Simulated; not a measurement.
Input (HSE06/def2-TZVPD):

Input:
```yaml
crystal:
  periodic: [false, false, false]
  atoms:
    - {symbol: C, position_ang: [2.59185668, 0.23353234, 0.85959796]}
    - {symbol: C, position_ang: [1.33963107, 0.63465522, 0.08654331]}
    - {symbol: C, position_ang: [0.48590429, -0.57869770, -0.32598208]}
    - {symbol: C, position_ang: [-0.72759448, -0.19424485, -1.10378557]}
    - {symbol: C, position_ang: [-1.99365948, -0.00235347, -0.57158579]}
    - {symbol: C, position_ang: [-2.36340410, -0.15470936, 0.74722316]}
    - {symbol: H, position_ang: [3.18025573, 1.10773097, 1.14406005]}
    - {symbol: H, position_ang: [2.33302663, -0.30599380, 1.77389033]}
    - {symbol: H, position_ang: [3.23193730, -0.41933941, 0.26121653]}
    - {symbol: H, position_ang: [0.72411041, 1.30647641, 0.69034943]}
    - {symbol: H, position_ang: [1.61934517, 1.19658044, -0.80924864]}
    - {symbol: H, position_ang: [0.20802208, -1.13535541, 0.57261896]}
    - {symbol: H, position_ang: [1.10695735, -1.25070743, -0.92752898]}
    - {symbol: H, position_ang: [-0.59058924, -0.00064118, -2.16190201]}
    - {symbol: H, position_ang: [-2.76902149, 0.30331743, -1.26815913]}
    - {symbol: H, position_ang: [-3.38235811, 0.02065009, 1.06134568]}
    - {symbol: H, position_ang: [-1.65808991, -0.45181096, 1.51129186]}
basis:
  gaussian:
    orbitals: def2-TZVPD
hamiltonian:
  xc: {name: HSE06}
magnetization: {spin_polarized: true, initial_magnetization: 1}
output: {forces: true}
```

Output:

```
Functional definition: HSE06
integrals: 0.36 GiB planned
1605 factors; their error is unknown
integrals: 0.41 GiB planned
245 factors; integrals over basis functions are off by at most 3.0e-7 eV
0.48 GiB of the device are held for the grids
2.32 GiB of device memory are held for the factors and their scratch space
mean field: 2.86 GiB planned
mean field evaluation 1: about -6380.0874 eV, gradient 5.3e1 eV
mean field evaluation 2: about -6371.1385 eV, gradient 6.6e1 eV
mean field evaluation 4: about -6393.9660 eV, gradient 4.7e0 eV
mean field evaluation 8: about -6394.0796 eV, gradient 2.1e-1 eV
mean field evaluation 16: about -6394.0403 eV, gradient 1.0e-3 eV
mean field -6394.04032635 eV, -234.9766479571 hartree, gradient 7.7e-5 eV, S^2 0.785359; 0 other end points of the search recorded, 0 dependent functions left out
the calculation of the forces begins
reference -6394.04038413 eV, -234.9766500807 hartree; 24, 23 occupied and 297, 298 virtual orbitals, 1605 factors
Total energy: -6394.04038413 eV, -234.9766500807 hartree
Atom 0 at     2.591857     0.233532     0.859598 Å, force    -0.173870     0.039381    -0.108131 eV/Å
Atom 1 at     1.339631     0.634655     0.086543 Å, force     0.057885    -0.214565     0.037668 eV/Å
Atom 2 at     0.485904    -0.578698    -0.325982 Å, force    -0.001256     0.209866    -0.015834 eV/Å
Atom 3 at    -0.727594    -0.194245    -1.103786 Å, force     0.061610    -0.018181     0.155049 eV/Å
Atom 4 at    -1.993659    -0.002353    -0.571586 Å, force     0.051301    -0.026781     0.054116 eV/Å
Atom 5 at    -2.363404    -0.154709     0.747223 Å, force     0.033025     0.004300    -0.105632 eV/Å
Atom 6 at     3.180256     1.107731     1.144060 Å, force     0.016491     0.028485     0.007290 eV/Å
Atom 7 at     2.333027    -0.305994     1.773890 Å, force    -0.006098    -0.015934     0.028454 eV/Å
Atom 8 at     3.231937    -0.419339     0.261217 Å, force     0.020385    -0.019075    -0.018405 eV/Å
Atom 9 at     0.724110     1.306476     0.690349 Å, force    -0.022993     0.030575     0.026044 eV/Å
Atom 10 at     1.619345     1.196580    -0.809249 Å, force     0.012467     0.021405    -0.035286 eV/Å
Atom 11 at     0.208022    -1.135355     0.572619 Å, force    -0.019837    -0.027527     0.045202 eV/Å
Atom 12 at     1.106957    -1.250707    -0.927529 Å, force     0.022114    -0.025855    -0.025095 eV/Å
Atom 13 at    -0.590589    -0.000641    -2.161902 Å, force    -0.000505     0.008787    -0.064388 eV/Å
Atom 14 at    -2.769021     0.303317    -1.268159 Å, force    -0.038168     0.014178    -0.037512 eV/Å
Atom 15 at    -3.382358     0.020650     1.061346 Å, force    -0.060494     0.012384     0.009607 eV/Å
Atom 16 at    -1.658090    -0.451811     1.511292 Å, force     0.047942    -0.021443     0.046854 eV/Å
Dipole moment:     0.099927     0.021041    -0.015531 e Å
```

It need not be the lowest isomer of its formula.
